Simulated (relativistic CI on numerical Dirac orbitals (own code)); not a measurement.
## Fl⁴⁶⁺: sensitivity of the levels to the model

Base calculation: Dirac-Coulomb-Breit CI, KLI orbitals optimised for each configuration, model QED, unscaled Slater integrals.

Configurations in the expansion (outside the closed core [Kr] 4d10 4f14): 5s²5p⁶, 5s²5p⁵5d, 5s²5p⁵5f, 5s5p⁶5d, 5s²5p⁵5g, 5s5p⁶5f, 5s²5p⁵6s, 5s5p⁶5g, 5p⁶5d², 5p⁵5d³, 5p⁵5d²5f, 5p⁵5d²5g, 5p⁵5d²6s. Double excitations out of closed p, d and f shells are left out; levels of such configurations are missing from the list, as are those of other unlisted configurations, and high levels can miss mixing partners.

Variants: (1) Breit term removed. Shifts of the energy above 5s²5p⁶ ¹S0, in eV, for the lowest level and the first level of each name with at least 55 % of one term (blank where a level changes its place among those of its configuration and J or its character, or is not in the variant):

```
        Level     Base    Δ(1)
   5s²5p⁶ ¹S0    0.000   0.000
5s²5p⁵5d ³P°0  167.627  +0.422
5s²5p⁵5d ³P°1  173.106  +0.474
5s²5p⁵5d ³F°4  218.590  +1.190
5s²5p⁵5d ³D°3  225.782  +1.147
5s²5p⁵5d ¹P°1  243.294  +1.138
 5s²5p⁵5f ³D1  440.164  +1.646
 5s²5p⁵5f ³D2  445.372  +1.709
 5s²5p⁵5f ³G4  445.975  +1.722
 5s²5p⁵5f ³G5  456.548  +2.083
 5s²5p⁵5f ³F4  462.809  +2.041
 5s²5p⁵5f ¹D2  466.048  +1.982
5s²5p⁵5d ³F°2  467.575  +3.533
5s²5p⁵6s ³P°2  548.501  +0.695
```

At this charge energies of transitions that change n are usually good to better than 1 %, and those within a shell (Δn = 0) to a few per cent.

Ionisation energy from the two ground configurations alone: base 1977.87 eV; Breit term removed 1980.11 eV.

LS names give the leading component of a level, which can be under half, so a name can repeat, a term be missing and a line seem to break the LS rules.

Cost: of two timed runs behind this, the shorter took 1.1 s of wall time and the longer 1.4 s, on one thread of Arm Neoverse V1. The hosts were shared with other jobs, which can slow a run.
